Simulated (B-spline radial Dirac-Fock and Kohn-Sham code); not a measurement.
These are calculated numbers from an atomic code on a B-spline grid; the model is a relativistic central-field model (Hartree-Slater potential of the initial state, Latter tail, multipole expansion of the photon field, Dirac-Fock thresholds). Kinetic energies are from the vacuum level. Open shells are spread statistically over j, without multiplet splitting. Without correlation, outer binding energies are uncertain by a few eV, most for open f shells.

Q: A free atom or ion in its tabulated ground configuration is ionised with 1530 eV photons and gives these photoelectron lines. Identify it and assign the lines.

| kinetic energy (eV) | relative cross section |
| --- | --- |
| 27.78 | 33.9 |
| 351.0 | 69.1 |
| 379.2 | 100.0 |
| 1139.6 | 3.6 |
| 1213.9 | 4.2 |
| 1243.0 | 9.0 |
| 1366.5 | 9.3 |
| 1371.7 | 13.3 |
| 1463.2 | 0.63 |
| 1485.4 | 0.60 |
| 1489.3 | 1.2 |
| 1509.6 | 1.1 |
| 1510.2 | 1.4 |

A: Eu²⁺, [Xe] 4f7. Binding energies are hν less the kinetic energy: 3p3/2 1502.2 eV, 3d3/2 1179.0 eV, 3d5/2 1150.8 eV, 4s 390.4 eV, 4p1/2 316.1 eV, 4p3/2 287.0 eV, 4d3/2 163.5 eV, 4d5/2 158.3 eV, 5s 66.82 eV, 5p1/2 44.56 eV, 5p3/2 40.70 eV, 4f5/2 20.41 eV, 4f7/2 19.78 eV.

Q: A free atom or ion in its tabulated ground configuration is ionised with 6550 eV photons and gives these photoelectron lines. Identify it and assign the lines.

```csv
kinetic energy (eV),relative cross section
4376.1,87.7
4582.1,55.3
4641.9,100.0
6124.7,14.7
6199.8,7.7
6209.1,13.9
6339.3,1.3
6340.8,1.8
6435.0,2.5
6451.9,0.19
6453.2,0.36
```

A: Rb⁶⁺, [Ar] 3d10 4s2 4p1. Binding energies are hν less the kinetic energy: 2s 2173.9 eV, 2p1/2 1967.9 eV, 2p3/2 1908.1 eV, 3s 425.3 eV, 3p1/2 350.2 eV, 3p3/2 340.9 eV, 3d3/2 210.7 eV, 3d5/2 209.2 eV, 4s 115.0 eV, 4p1/2 98.15 eV, 4p3/2 96.82 eV.

Q: A free atom or ion in its tabulated ground configuration is ionised with 2000 eV photons and gives these photoelectron lines. Identify it and assign the lines.

```tsv
kinetic energy (eV)	relative cross section
573.7	36.6
742.5	52.2
773.7	100.0
1806.6	6.4
1863.2	5.6
1867.5	10.6
1963.3	1.8
1963.8	2.6
1985.3	0.57
1993.0	0.096
1993.2	0.18
```

A: Ge, [Ar] 3d10 4s2 4p2. Binding energies are hν less the kinetic energy: 2s 1426.3 eV, 2p1/2 1257.5 eV, 2p3/2 1226.3 eV, 3s 193.4 eV, 3p1/2 136.8 eV, 3p3/2 132.5 eV, 3d3/2 36.71 eV, 3d5/2 36.16 eV, 4s 14.68 eV, 4p1/2 7.00 eV, 4p3/2 6.81 eV.

Q: A free atom or ion in its tabulated ground configuration is ionised with 868 eV photons and gives these photoelectron lines. Identify it and assign the lines.

```tsv
kinetic energy (eV)	relative cross section
345.3	75.9
359.3	100.0
444.2	1.4
519.3	0.97
591.7	4.8
704.4	4.5
715.3	7.1
803.7	0.22
816.4	0.85
832.2	3.2
833.5	4.1
```

A: Cm³⁺, [Rn] 5f7. Binding energies are hν less the kinetic energy: 4f5/2 522.7 eV, 4f7/2 508.7 eV, 5s 423.8 eV, 5p1/2 348.7 eV, 5p3/2 276.3 eV, 5d3/2 163.6 eV, 5d5/2 152.7 eV, 6p1/2 64.35 eV, 6p3/2 51.56 eV, 5f5/2 35.84 eV, 5f7/2 34.45 eV.

Cost: 3 of the runs behind this took 4.5 to 6.1 s of wall time each, on one thread of various Arm Neoverse and Intel Xeon processors. The hosts were shared with other jobs, which can slow a run.
